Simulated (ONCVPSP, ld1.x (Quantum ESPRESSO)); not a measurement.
**Pseudopotentials across the periodic table**

Generated with ld1.x 7.5 (TM, RRKJ, ultrasoft, PAW), atompaw 4.2 or ONCVPSP 4.0.1. The cutoff is in Ry: for ld1.x and atompaw files where the sum of valence levels is converged to 10 mRy in a Bessel basis, for ONCV files where the hardest occupied wave has 1 mHa per electron of residual kinetic energy. The error is the largest all-electron minus pseudo excitation energy over each file’s own four to seven test configurations (ionisations up to +4, promotions, holes and added fractions of an electron), all of which were solved. The labels leave out finer settings (local radius, basis sizes, second energies), which also bear on the numbers. Spin-polarised tests are not counted. The rows are a selection from randomly drawn settings: files with unsolved tests, undetermined cutoffs or missed reference levels are left out.

A true bound ghost makes a file unfit for plane-wave use even where its test errors are small: the radial tests pick states by their node count and pass the ghost by.

| element | potential | cutoff (Ry) | largest error (meV) | bound ghosts |
| --- | --- | --- | --- | --- |
| Be | ONCV, PBE, scalar-relativistic, rc 0.80/0.85/0.80 (spd), local d, core correction no, reference 1s2 2s2, qcut 13.8/10.2/10.6, projectors 3/2/0 | 156 | +1167 | none |
| Sc | ONCV, PBE, scalar-relativistic, rc 1.75/2.40/2.80/1.75 (spdf), local f, core correction yes, reference 3s2 3p6 3d1 4s1.5 4p0.5, qcut 7.7/6.5/4.9/6.3, projectors 2/2/2/0 | 36 | +224 | none |
| Sr | TM, PBE, scalar-relativistic, rc 2.78/1.00/2.82 (spd), local s, core correction no, reference 4p6 4d0 5s2 5p0 | 140 | -647 | none |
| Nb | ONCV, PBE, scalar-relativistic, rc 3.35/2.65/2.25 (spd), local smoothed, core correction yes, reference 4d4.5 5s0.5, qcut 1.8/3.7/8.2, projectors 2/2/2 | 32 | -162 | p |
| Ir | ONCV, PBE, scalar-relativistic, rc 1.30/1.75/2.35 (spd), local smoothed, core correction yes, reference 5s2 5p6 5d7 6s2, qcut 8.5/6.1/5.5, projectors 2/3/2 | 61 | -266 | none |
| Bi | ONCV, PBEsol, scalar-relativistic, rc 1.40/1.40/1.35 (spd), local smoothed, core correction yes, reference 5s2 5p6 5d10 6s2 6p1, qcut 9.8/7.9/7.9, projectors 2/2/2 | 70 | -204 | none |
| At | ONCV, LDA (Perdew-Wang 92), scalar-relativistic, rc 1.75/2.00 (sp), local s, core correction yes, reference 6s2 6p5, qcut 3.2/3.5, projectors 0/1 | 101 | -87 | none |

(1) Fill in the row for I: ONCV, PBEsol, scalar-relativistic, rc 1.60/2.00/1.15 (spd), local smoothed, core correction yes, reference 4d10 5s2 5p4, qcut 3.4/4/13.8, projectors 3/3/2.

(2) Fill in the row for O: RRKJ, PBE, scalar-relativistic, rc 0.75/1.00/0.85 (spd), local smoothed, core correction no, reference 2s2 2p4.

(3) Fill in the row for Pd: ONCV, LDA (Perdew-Wang 92), scalar-relativistic, rc 1.65/1.15/1.60 (spd), local smoothed, core correction yes, reference 4s2 4p6 4d9 5s1, qcut 6.3/6.2/9.4, projectors 2/1/3.

Answers

(1) cutoff 116 Ry, largest error -11 meV, bound ghosts: s.

(2) cutoff 120 Ry, largest error +206 meV, bound ghosts: none.

(3) cutoff 192 Ry, largest error -67 meV, bound ghosts: none.

Timing: 10 timed runs behind this took 2 to 4.8 s of wall time each (median 3.3 s), on one thread (processor not recorded).
